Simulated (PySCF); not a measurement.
Family: anions inside Si20H20. All species are isolated molecules in the gas phase. Each species was relaxed from one start; no search for lower structures was made at this level.

All values below come from ωB97X-D3(BJ)/def2-SVPD // B3LYP-D3(BJ)/def2-SVP run with PySCF. Delta-SCF ions had no search for a lower state. 

```
species        vertical detachment energy (Delta-SCF) (eV)  HOMO (eV)
-------------  -------------------------------------------  ---------
[Cl@Si20H20]-                                          ___      -6.16
[F@Si20H20]-                                          5.83      -6.16
[Br@Si20H20]-                                          ___      -6.17
[H@Si20H20]-                                          3.99      -5.06
```

Problem. Some entries are withheld; supply them.

Solution. 
- [Cl@Si20H20]-, vertical detachment energy (Delta-SCF) (eV): 5.84
- [Br@Si20H20]-, vertical detachment energy (Delta-SCF) (eV): 5.84
